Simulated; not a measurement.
cis-TiCl2(guanMe)2 (C10H24Cl2N6Ti). The state is a triplet with charge 0. Geometry r2SCAN-D4/def2-SVP, that of the neutral singlet; atoms count from 1.

Cartesian coordinates in Å:
```
Ti -1.560 0.068 -0.519
Cl -2.823 1.869 -1.093
Cl -3.124 -1.541 -0.882
N -0.190 1.224 0.573
C 1.142 1.719 0.380
C -0.722 0.848 1.729
N -0.364 1.347 2.958
C 0.075 2.718 3.118
C -0.501 0.561 4.165
N -1.680 -0.076 1.527
C -2.833 -0.263 2.379
H 1.763 1.618 1.288
H 1.153 2.780 0.069
H 1.634 1.149 -0.429
H -0.054 3.261 2.174
H -0.543 3.218 3.886
H 1.132 2.788 3.434
H -0.624 -0.498 3.907
H -1.357 0.878 4.789
H 0.417 0.660 4.771
H -3.679 -0.587 1.756
H -2.678 -1.044 3.146
H -3.121 0.671 2.895
N -0.415 0.162 -2.217
C -0.772 0.480 -3.581
C 0.378 -0.860 -1.845
N 1.377 -1.392 -2.622
C 2.090 -0.592 -3.595
C 1.723 -2.796 -2.553
N 0.049 -1.282 -0.630
C 0.935 -1.912 0.306
H -0.703 -0.404 -4.241
H -0.142 1.280 -4.012
H -1.810 0.843 -3.600
H 1.894 0.472 -3.417
H 3.176 -0.763 -3.486
H 1.811 -0.837 -4.637
H 0.987 -3.329 -1.938
H 2.732 -2.964 -2.132
H 1.701 -3.234 -3.567
H 0.825 -1.432 1.294
H 0.704 -2.984 0.450
H 1.996 -1.827 0.005
```

Single mean-field runs in def2-TZVP are fitted with def2-universal-jkfit. At PBE0-D4/def2-TZVP a singlet of charge 0 lies 2.48 eV below the triplet at the same geometry.

Estimate the Mulliken populations of the heavy atoms from the PBE0/def2-TZVP orbitals of the program.


```tsv
atom	charge (e)	spin (α − β)	d electrons
Ti1	0.55	0.97	2.51
Cl2	-0.46	0.01	–
Cl3	-0.46	0.01	–
N4	-0.21	0.30	–
C5	-0.33	-0.02	–
C6	0.30	-0.06	–
N7	-0.08	0.00	–
C8	-0.33	0.00	–
C9	-0.33	0.00	–
N10	-0.25	0.23	–
C11	-0.31	-0.01	–
N24	-0.24	0.23	–
C25	-0.32	-0.01	–
C26	0.29	-0.06	–
N27	-0.08	0.00	–
C28	-0.33	0.00	–
C29	-0.33	0.00	–
N30	-0.22	0.29	–
C31	-0.33	-0.01	–
```
Mulliken values and Mayer orders depend strongly on the basis.

Where does the spin sit?

Summed by element: Ti 0.97, Cl 0.01, N 1.05, C -0.17, H 0.13, of 2 unpaired in all. Largest on single atoms: Ti1 0.97, N4 0.30, N30 0.29.

And the Mayer bond orders between bonded heavy atoms (over 0.3)?

Ti1–Cl2 0.96 (2.27 Å); Ti1–Cl3 0.96 (2.27 Å); Ti1–N4 0.52 (2.10 Å); Ti1–N10 0.53 (2.06 Å); Ti1–N24 0.54 (2.05 Å); Ti1–N30 0.52 (2.10 Å); N4–C5 0.96 (1.43 Å); N4–C6 1.28 (1.33 Å); C6–N7 1.23 (1.37 Å); C6–N10 1.32 (1.35 Å); N7–C8 0.95 (1.45 Å); N7–C9 0.95 (1.45 Å); N10–C11 0.97 (1.45 Å); N24–C25 0.97 (1.45 Å); N24–C26 1.32 (1.35 Å); C26–N27 1.22 (1.37 Å); C26–N30 1.28 (1.33 Å); N27–C28 0.95 (1.45 Å); N27–C29 0.95 (1.45 Å); N30–C31 0.96 (1.43 Å).
